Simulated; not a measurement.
Two members of one family (Series AlMe2X), computed with an electronic-structure code in the gas phase. The two geometries come from different levels. Binding counts from free atoms in the multiplicity of their measured ground term, without zero-point energy. A dash marks a value that wasn't run or was left out as unsound. The structures are stationary points that may keep the symmetry of their start. Remarks come from the PBE and PBE0 runs and from stability tests at other levels; not every state was tested. HOMO above LUMO (over both spins in singlets and doublets, within one spin in higher multiplets; at PBE or PBE0), or a gap under 0.15 eV within one spin, warns that the state may not be the lowest or that an electron is smeared out.

First: AlMe2(CN) (singlet, charge 0, PBE0-D4/def2-SVP geometry).

```xyz
11

Al   -0.1957   -0.2126   -0.0181
C     1.2937   -0.4840    1.2019
H     1.2551    0.2438    2.0303
H     2.2593   -0.3209    0.6940
H     1.3086   -1.4928    1.6448
C    -0.4980    1.3597   -1.1201
H     0.3000    1.4640   -1.8769
H    -0.4684    2.2816   -0.5144
H    -1.4601    1.3328   -1.6532
C    -1.5071   -1.6571   -0.1537
N    -2.2874   -2.5146   -0.2347
```

```csv
level,HOMO (eV),LUMO (eV),gap (eV),vertical IE (eV),vertical triplet (eV),binding per atom (eV)
PBE-D4/def2-SVP,-7.01,-2.42,4.59,–,–,4.21
PBE-D4/def2-TZVP,-7.12,-2.54,4.58,10.02,4.56,4.19
r2SCAN-D4/def2-TZVP,-7.39,-2.29,5.10,10.15,4.69,4.10
PBE0-D4/def2-SVP,-8.35,-1.64,6.70,–,–,4.13
PBE0-D4/def2-TZVP,-8.40,-1.73,6.68,10.38,4.99,4.11
```

Remarks: gap within one spin near zero at PBE or PBE0 (triplet).

Second: AlMe2(OH) (singlet, charge 0, PBE-D4/def2-SVP geometry).

```xyz
11

Al   -0.2989    0.0239   -0.2188
C     1.3231    0.9816   -0.7727
H     2.2082    0.7318   -0.1511
H     1.1706    2.0810   -0.7037
H     1.5783    0.7687   -1.8326
C    -0.4409   -1.0555    1.4154
H    -0.5661   -2.1312    1.1638
H    -1.3322   -0.7700    2.0125
H     0.4511   -0.9699    2.0701
O    -1.6609    0.1361   -1.2109
H    -2.4324    0.2036   -1.7719
```

Task: What does the change do? Estimate second minus first.

Result: 
```csv
level,Δ HOMO (eV),Δ LUMO (eV),Δ gap (eV),Δ vertical IE (eV),Δ vertical triplet (eV),Δ binding per atom (eV)
PBE-D4/def2-SVP,1.17,1.93,0.76,–,–,-0.34
PBE-D4/def2-TZVP,1.08,1.86,0.78,-0.98,0.56,-0.33
r2SCAN-D4/def2-TZVP,1.07,1.99,0.92,-0.99,0.61,-0.27
PBE0-D4/def2-SVP,1.12,1.95,0.83,–,–,-0.31
PBE0-D4/def2-TZVP,1.05,1.84,0.79,-1.00,0.56,-0.30
```

Wall-clock times with 11 atoms in the input: PBE-D4/def2-SVP single point (2 runs), 0.6 to 0.7 s each; PBE0-D4/def2-SVP single point (2 runs), 0.75 to 0.85 s each; PBE-D4/def2-TZVP single point (6 runs), 1.3 to 3.5 s each; PBE0-D4/def2-TZVP single point (6 runs), 1.5 to 5 s each; PBE-D4/def2-SVP relaxation, 4.8 s; r2SCAN-D4/def2-TZVP single point (6 runs), 2.2 to 7 s each; PBE0-D4/def2-SVP relaxation, 6.5 s. They ran on 4 threads of Arm Neoverse V1 or Arm Neoverse V2. Launch command: `dft run in.yaml --threads 4 --pin off --events-out ev --progress --plain --max-ram 3916MiB`. Each time covers all that its run computed. The hosts were shared, and the program was a development build.
